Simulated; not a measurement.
Reactions of CH5FOSi, SMILES `FCO[SiH3]`.

Gas-phase electronic energies from the program, PBE0-D4/def2-TZVP geometries. CCSD(T)/CBS adds triple-zeta CCSD(T) − MP2 to the extrapolated MP2 energy (def2 sets, frozen cores). This one scheme is used for every species, atoms too. DFT in def2-TZVPP. No spin–orbit coupling; open shells (•) take unrestricted orbitals. Spin–orbit coupling would lower the free atoms: a little for C, F, O, Si. For Ga, Ge, Se outer-core shells are correlated without core-valence functions, so the limit isn't a true one: a few kJ/mol of doubt a bond, and 10 to 20 or more in all where bonds break to atoms. Scalar relativity is left out up to krypton. One conformer a species, not always the lowest.

```
                                                                        reaction  ωB97X-V (kJ/mol)  HF/CBS(def2) (kJ/mol)  ωB97M-V (kJ/mol)  CCSD(T)/CBS(def2) (kJ/mol)
                                                 `FCO[SiH3]` → `[CH]F` + silanol               362                    317               351                         349
                                     `FCO[SiH3]` + `OCCO` → `OCC(O)CF` + silanol               -28                    -20               -30                         -34
               `FCO[SiH3]` + `Cl[B](Cl)[GeH3]` → `[SiH3][GeH2][B](Cl)Cl` + `OCF`                58                     85                59                          55
                                              `FCO[SiH3]` → `[O]CF`• + `[SiH3]`•               465                    357               470                         483
                                                  `FCO[SiH3]` → `OCF` + `[SiH2]`               327                    316               312                         317
`FCO[SiH3]` + `[SiH3][Ga]1[CH2][CH2]1` → `FCO[SiH2][SiH3]` + `[CH2]1[CH2][GaH]1`                55                     69                77                          81
                                         `FCO[SiH3]` → C• + F• + 5 H• + O• + Si•              3190                   2319              3183                        3183
          `FCO[SiH3]` + `F[SiH]1[O][GeH2]1` → `F[Si]1([SiH3])[O][GeH2]1` + `OCF`                76                    105                80                          77
                        `FCO[SiH3]` + `[AlH2][SeH]` → `[AlH2][Se][SiH3]` + `OCF`                19                     34                18                          15
                                                       `FCO[SiH3]` → `OC[SiH2]F`               -68                    -57               -73                         -78
```

Largest T1 diagnostic: 0.021, for `[O]CF`•.

Wall-clock times of runs on species here (3 to 13 atoms): PBE0-D4/def2-TZVPP single point (19 runs), 0.25 to 4.4 s each on 2 to 4 threads, plus one NVIDIA H100 GPU for 2 of the runs; wB97X-V/def2-TZVPP single point (19 runs), 0.7 to 13 s each on 2 to 4 threads, plus one NVIDIA H100 GPU for 2 of the runs; CCSD(T)/def2-TZVPP single point (19 runs), 0.35 s to 4.2 min each on 2 to 4 threads, plus one NVIDIA H100 GPU for 4 of the runs; PBE0-D4/def2-TZVP vibrational analysis (13 runs), 0.9 s to 2.5 min each on 2 threads. They ran on various AMD EPYC and Arm Neoverse processors (where recorded). Some hosts and some GPUs were shared, so the times are rough. The program was a development build.
